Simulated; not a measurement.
Reactions of `COC(=O)[SiH3]`.

Calculated with an electronic-structure code (gas phase, PBE0-D4/def2-TZVP geometries, no zero-point term in ΔE). CCSD(T)/CBS is the MP2 limit (def2-TZVPP, def2-QZVPP) plus CCSD(T) − MP2 in def2-TZVPP, frozen cores. This one scheme is used for every species. Functionals use def2-TZVPP. def2 core potentials past Kr. For Ge, Sb, Se, Sn outer-core shells are correlated without core-valence functions, which leaves a few kJ/mol of doubt a bond. Scalar relativity is left out up to krypton. Each species was taken in one conformer, which may not be the lowest.

| reaction | ωB97X-V (eV) |
| --- | --- |
| `COC(=O)[SiH3]` → `CC(=O)O[SiH3]` | -1.70 |
| `COC(=O)[SiH3]` + `N[Si](O)([SiH3])Cl` → `N[Si]([SiH3])(Cl)O[SiH3]` + `COC=O` | -1.24 |
| `COC(=O)[SiH3]` → `O=CC[SiH2]O` | -1.46 |
| `COC(=O)[SiH3]` → `OC(O)=C[SiH3]` | 0.19 |
| `COC(=O)[SiH3]` + `CC[SiH2]O` → `CC[SiH2]O[SiH3]` + `COC=O` | -1.25 |
| `COC(=O)[SiH3]` + `[CH3][GeH2][SH]` → `[SiH3][GeH2][SH]` + `COC(C)=O` | -0.31 |
| `COC(=O)[SiH3]` + H₂Se → `O=C([SiH3])[SeH]` + CH₃OH | 0.61 |
| `COC(=O)[SiH3]` + `[SH][SnH3]` → `[SiH3][S][SnH3]` + `COC=O` | -0.80 |
| `COC(=O)[SiH3]` + `[CH3][SbH][CH3]` → `[CH3][Sb]([CH3])[SiH3]` + `COC=O` | -0.46 |
| `COC(=O)[SiH3]` + H₂ → `COC=O` + SiH₄ | -0.40 |

Q: Give the CCSD(T)/CBS values in the same order. (An estimate is asked.)

A: Computed: -1.73, -1.26, -1.60, 0.11, -1.26, -0.27, 0.46, -0.83, -0.52, -0.36 eV.

Largest T1 diagnostic: 0.016, for `COC(=O)[SiH3]`.

Wall-clock times of runs on species here (2 to 15 atoms): PBE0-D4/def2-TZVPP single point (21 runs), 0.05 to 6.5 s each on 2 to 4 threads, plus one NVIDIA H100 GPU for 2 of the runs; PBE0-D4/def2-TZVP vibrational analysis (17 runs), 0.15 s to 6.4 min each on 2 to 4 threads. They ran on various AMD EPYC, Arm Neoverse and Intel Xeon processors (where recorded). Some hosts and some GPUs were shared, and the program was a development build.
